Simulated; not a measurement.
Reactions of `OC[BH][AlH][SH]`.

Program: an electronic-structure code. Geometries: PBE0-D4/def2-TZVP. ΔE: electronic, gas phase. CCSD(T)/CBS is the MP2 limit (def2-TZVPP, def2-QZVPP) plus CCSD(T) − MP2 in def2-TZVPP, frozen cores. This one scheme is used for every species. Functionals use def2-TZVPP. B3LYP here is the variant with VWN-RPA as its local correlation; programs differ in this. For Br outer-core shells are correlated without core-valence functions, which leaves a few kJ/mol of doubt a bond. Scalar relativity is left out up to krypton. Each species was taken in one conformer, which may not be the lowest. Close contacts that the SMILES don't draw, and that count in the energies: B···O 1.69 Å in `OC[BH][AlH][SH]`; O···B 1.68 Å in `BCO`; B···O 1.69 Å in `OCBBCl`.

```json
{"reaction": "`OC[BH][AlH][SH]` + `OO` → `OBCO` + `[OH][AlH][SH]`", "B3LYP-D4 (kJ/mol)": "-648", "CCSD/CBS(def2) (kJ/mol)": "-670", "ωB97X-V (kJ/mol)": "-640", "ωB97M-V (kJ/mol)": "-646"}
{"reaction": "`OC[BH][AlH][SH]` + `[AlH2][Br]` → `OC[BH][AlH2]` + `[SH][AlH][Br]`", "B3LYP-D4 (kJ/mol)": "4", "CCSD/CBS(def2) (kJ/mol)": "1", "ωB97X-V (kJ/mol)": "9", "ωB97M-V (kJ/mol)": "14"}
{"reaction": "`OC[BH][AlH][SH]` + `CCC` → `C[CH](C)[AlH][SH]` + `BCO`", "B3LYP-D4 (kJ/mol)": "-5", "CCSD/CBS(def2) (kJ/mol)": "-7", "ωB97X-V (kJ/mol)": "-5", "ωB97M-V (kJ/mol)": "-8"}
{"reaction": "`OC[BH][AlH][SH]` + SiH₄ → `OCB[SiH3]` + `[AlH2][SH]`", "B3LYP-D4 (kJ/mol)": "-11", "CCSD/CBS(def2) (kJ/mol)": "-14", "ωB97X-V (kJ/mol)": "-9", "ωB97M-V (kJ/mol)": "-3"}
{"reaction": "`OC[BH][AlH][SH]` + `CCO[SiH3]` → `C[CH2][AlH][SH]` + `OCBO[SiH3]`", "B3LYP-D4 (kJ/mol)": "-238", "CCSD/CBS(def2) (kJ/mol)": "-244", "ωB97X-V (kJ/mol)": "-230", "ωB97M-V (kJ/mol)": "-234"}
{"reaction": "`OC[BH][AlH][SH]` + `SBCl` → `[SH][AlH][SH]` + `OCBBCl`", "B3LYP-D4 (kJ/mol)": "-44", "CCSD/CBS(def2) (kJ/mol)": "-51", "ωB97X-V (kJ/mol)": "-46", "ωB97M-V (kJ/mol)": "-44"}
{"reaction": "`OC[BH][AlH][SH]` + `CN(C)C` → `CBCO` + `C[N](C)[AlH][SH]`", "B3LYP-D4 (kJ/mol)": "-189", "CCSD/CBS(def2) (kJ/mol)": "-189", "ωB97X-V (kJ/mol)": "-178", "ωB97M-V (kJ/mol)": "-181"}
{"reaction": "`OC[BH][AlH][SH]` + `O[SiH3]` → `OCBO[SiH3]` + `[AlH2][SH]`", "B3LYP-D4 (kJ/mol)": "-173", "CCSD/CBS(def2) (kJ/mol)": "-174", "ωB97X-V (kJ/mol)": "-167", "ωB97M-V (kJ/mol)": "-165"}
{"reaction": "`OC[BH][AlH][SH]` + `[SiH3]Br` → `[SH][AlH][Br]` + `OCB[SiH3]`", "B3LYP-D4 (kJ/mol)": "-89", "CCSD/CBS(def2) (kJ/mol)": "-91", "ωB97X-V (kJ/mol)": "-84", "ωB97M-V (kJ/mol)": "-79"}
{"reaction": "`OC[BH][AlH][SH]` → `B[O][AlH][CH2]S`", "B3LYP-D4 (kJ/mol)": "-238", "CCSD/CBS(def2) (kJ/mol)": "-239", "ωB97X-V (kJ/mol)": "-225", "ωB97M-V (kJ/mol)": "-227"}
```

(1) Give the CCSD(T)/CBS values in the same order. (Estimate.)

Largest T1 diagnostic: 0.013, for `SBCl`.

## Answers

(1) The program gave: -657, 10, -6, -6, -236, -46, -181, -164, -83, -230 kJ/mol.

Wall times of runs on species here (4 to 14 atoms): PBE0-D4/def2-TZVPP single point (25 runs), 0.45 to 16 s each on 2 to 4 threads, plus one NVIDIA H100 GPU for one of the runs; wB97X-V/def2-TZVPP single point (25 runs), 1.2 to 22 s each on 2 to 4 threads, plus one NVIDIA H100 GPU for one of the runs; wB97M-V/def2-TZVPP single point (25 runs), 1.8 to 32 s each on 2 to 4 threads, plus one NVIDIA H100 GPU for one of the runs; CCSD(T)/def2-QZVPP single point (7 runs), 6.5 s to 5.5 min each on 2 to 4 threads, plus one NVIDIA H100 GPU for 2 of the runs; MP2/def2-QZVPP single point (18 runs), 4.3 to 55 s each on 2 to 4 threads, plus one NVIDIA H100 GPU for one of the runs; PBE0-D4/def2-TZVP vibrational analysis (21 runs), 4 s to 6.4 min each on 2 to 4 threads. They ran on various AMD EPYC, Arm Neoverse and Intel Xeon processors (where recorded). Some hosts and some GPUs were shared with other jobs. The program was a development build.
